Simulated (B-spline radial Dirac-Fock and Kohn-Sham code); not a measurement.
# Atomic SCF run for Rn⁴⁺

ΔSCF core binding energies without Breit or QED terms, calculated with a radial finite-basis atomic code. Keys: rel is the Hamiltonian (dirac, or spin-free x2c and nr, where L3 and M5 stand for the whole 2p and 3d shells), method is hf or an exchange,correlation pair (spin-unpolarised, also for the hole states), nuc the nuclear model, radius_factor scales its radius, rmax is the box in bohr, h the logarithmic mesh step, order the B-spline order, points the quadrature points per cell, c_factor scales the speed of light, and damp, ndamp, maxit and tol steer the iteration. The run stops when the commutator error falls below 10·tol·max(1, Z/10), or the numerical noise floor, and the energy has settled to about 1e-8 Ha; the virial ratio is −V/T.

Input (task.json):

```json
{"items": [{"Z": 86, "q": 4, "cfg": [[1, 0, 2], [2, 0, 2], [2, 1, 6], [3, 0, 2], [3, 1, 6], [3, 2, 10], [4, 0, 2], [4, 1, 6], [4, 2, 10], [4, 3, 14], [5, 0, 2], [5, 1, 6], [5, 2, 10], [6, 0, 2], [6, 1, 2]], "A": 222, "rrms": 5.6915, "do": "settings", "holes": ["K", "L3", "M5"],
  "settings": [{"rel": "dirac", "method": "hf", "nuc": "fermi", "radius_factor": 1.2, "rmax": 45.0, "h": 0.3, "order": 8, "points": 10, "c_factor": 1.0, "maxit": 60, "damp": 0.5, "ndamp": 3, "tol": 1e-08}]}]}
```

Command: `python xray2_run.py task.json out`

Ground-state iterations:

```
iter   energy (Ha)        error
   1   -23591.85076842  2.67e+00
   2   -23594.99839435  1.53e-01
   3   -23595.18722179  4.85e-02
   4   -23595.20974023  2.09e-02
   5   -23595.21362952  4.78e-03
   6   -23595.21386706  8.70e-04
   7   -23595.21387156  3.36e-04
   8   -23595.21387269  5.01e-05
   9   -23595.21387271  2.42e-06
  10   -23595.21387271  1.97e-07
```

The ground state converged in 10 iterations, with total energy -23595.21387 Ha, virial ratio 1.84507 and highest orbital energy -48.04 eV. ΔSCF binding energies: K (1s) 98994.4 eV, L3 (2p3/2) 14710.6 eV, M5 (3d5/2) 2943.6 eV.
